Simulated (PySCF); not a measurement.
# 29Si chemical shifts

- GFN2-xTB geometry
- PBE0/pcSseg-1 with gauge-including orbitals
- program: PySCF 2.14.0 with density-fitted response routines
- one averaged value for each set of equivalent atoms, relativity neglected, one computed conformer, isolated molecule

Shieldings were converted by a linear fit to measured shifts: 29Si: δ = 279.94 − 0.822σ (rms 8.9 ppm, 72 shifts, 25.8 ppm with the 6 outliers that the fit left out vs TMS, solution or neat liquid). Occasional misses reach two or three times the rms, and more in compound classes unlike the fitted ones.

Q: Give the 29Si shifts of `N#C[SiH2][SiH2]C[SiH2][SiH3]`, `O=C=C(CCl)[SiH2]C=O`, `O=C(O)[C@@H]1O[Si@H](F)O[SiH2]1`, `O=CO[C@@H]1O[Si@H](F)O[SiH2]1`, `C[C@@H]([SiH3])[C@@H](C)C=O`, `O=C=C(C=O)[SiH2]CCl`, `N#CC[Si@@H]([SiH3])[SiH2][SiH3]`, `CO[SiH2][SiH2]c1ccccc1`.

A: 
```tsv
compound	environment	δ (ppm)
[N:1]#[C:2][SiH2:3][SiH2:4][CH2:5][SiH2:6][SiH3:7]	Si6: silicon bonded to C, Si, 2 H	-69.6
[N:1]#[C:2][SiH2:3][SiH2:4][CH2:5][SiH2:6][SiH3:7]	Si4: silicon bonded to C, Si, 2 H	-69.8
[N:1]#[C:2][SiH2:3][SiH2:4][CH2:5][SiH2:6][SiH3:7]	Si3: silicon bonded to C, Si, 2 H	-92.3
[N:1]#[C:2][SiH2:3][SiH2:4][CH2:5][SiH2:6][SiH3:7]	Si7: silicon bonded to Si, 3 H	-102.3
O=C=C(CCl)[SiH2]C=O	silicon bonded to 2 C, 2 H	-56.8
[O:1]=[C:2]([OH:3])[C@@H:4]1[O:5][Si@H:6]([F:7])[O:8][SiH2:9]1	Si9: silicon bonded to C, O, 2 H, in a 5-membered ring	-18.1
[O:1]=[C:2]([OH:3])[C@@H:4]1[O:5][Si@H:6]([F:7])[O:8][SiH2:9]1	Si6: silicon bonded to F, 2 O, H, in a 5-membered ring	-41.8
[O:1]=[CH:2][O:3][C@@H:4]1[O:5][Si@H:6]([F:7])[O:8][SiH2:9]1	Si6: silicon bonded to F, 2 O, H, in a 5-membered ring	-48.4
[O:1]=[CH:2][O:3][C@@H:4]1[O:5][Si@H:6]([F:7])[O:8][SiH2:9]1	Si9: silicon bonded to C, O, 2 H, in a 5-membered ring	-50.6
C[C@@H]([SiH3])[C@@H](C)C=O	silicon bonded to C, 3 H	-56.9
O=C=C(C=O)[SiH2]CCl	silicon bonded to 2 C, 2 H	-34.6
[N:1]#[C:2][CH2:3][Si@@H:4]([SiH3:5])[SiH2:6][SiH3:7]	Si4: silicon bonded to C, 2 Si, H	-64.4
[N:1]#[C:2][CH2:3][Si@@H:4]([SiH3:5])[SiH2:6][SiH3:7]	Si5: silicon bonded to Si, 3 H	-99.4
[N:1]#[C:2][CH2:3][Si@@H:4]([SiH3:5])[SiH2:6][SiH3:7]	Si7: silicon bonded to Si, 3 H	-102.6
[N:1]#[C:2][CH2:3][Si@@H:4]([SiH3:5])[SiH2:6][SiH3:7]	Si6: silicon bonded to 2 Si, 2 H	-110.5
[CH3:1][O:2][SiH2:3][SiH2:4][c:5]1[cH:6][cH:7][cH:8][cH:9][cH:10]1	Si3: silicon bonded to O, Si, 2 H	-26.8
[CH3:1][O:2][SiH2:3][SiH2:4][c:5]1[cH:6][cH:7][cH:8][cH:9][cH:10]1	Si4: silicon bonded to C, Si, 2 H	-64.4
```

Q: Match the shifts -17.6, -29.3, -50.0, -65.3 ppm to `C[C@H](C=O)CC[SiH3]`, `N#CC[C@@]([SiH3])(C#N)C=O`, `O=C(O)CO[SiH2]O`, `O[SiH2]C1CCCC1`.

A: -17.6: O[SiH2]C1CCCC1 (silicon bonded to C, O, 2 H); -29.3: O=C(O)CO[SiH2]O (silicon bonded to 2 O, 2 H); -50.0: N#CC[C@@]([SiH3])(C#N)C=O (silicon bonded to C, 3 H); -65.3: C[C@H](C=O)CC[SiH3] (silicon bonded to C, 3 H).

Timing: 12 timed runs behind this (PBE0/pcSseg-1 NMR shielding; inputs of 13 to 22 atoms) needed 28 s to 1.7 min of wall time each (median 57 s), on one thread of Arm Neoverse N1 or Arm Neoverse V1. The hosts were shared with other jobs, which can slow a run.
